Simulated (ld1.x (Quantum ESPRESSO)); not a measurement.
# Building the PAW potential for Fr (Z = 87) (PBEsol, scalar-relativistic).

- Element: francium (Fr)
- Generator: ld1.x (Quantum ESPRESSO) 7.5
- Type: PAW
- Functional: PBEsol
- Relativity: scalar-relativistic
- Frozen core: [Xe] 4f14 5d10
- Valence charge: 9
- Reference configuration: 6s2 6p6 7s1 7p0
- Partial waves: 6s (bound): rcut 2.55, rcutus 3.30 bohr; 7s (bound): rcut 2.55, rcutus 3.30 bohr; 6p (bound): rcut 2.95, rcutus 3.30 bohr; 7p (bound, empty): rcut 2.95, rcutus 3.30 bohr; 6d channel at 0.1 Ry: rcut 2.35, rcutus 2.95 bohr; 6d channel at 2.5 Ry: rcut 2.35, rcutus 2.95 bohr
- Local potential: all-electron potential smoothed inside 2.50 bohr (lloc = -2)
- Core correction: Bessel-smoothed model core, default radius (core density twice the valence density)
- Augmentation charge: PSQ, inside the norm-conserving radii

(1) Estimate the cutoffs (Ry, on a coarse ladder) from which the occupation-weighted sum of valence levels, in a spherical-Bessel basis at the reference potential, stays within 10 and 1 mRy of its value at 400 Ry.

(2) What does a ghost test show?

(3) Is the overlap operator S = 1 + Σ q|β⟩⟨β| positive definite (Bessel basis up to 400 Ry)?

Results:

(1) 8 Ry and 12 Ry.

(2) No extra level below or beside the all-electron valence levels (s, p, d, f tested).

(3) Yes: its lowest eigenvalue is 0.06 (p channel).

Its largest configuration-test error is -0.1 meV (6s2 6p6 7s0 7p0). Test run stopped at test 3 of 5 (negative rho).

Time and hardware: the calculation behind this took 3.4 s (wall time) on one thread (processor not recorded).
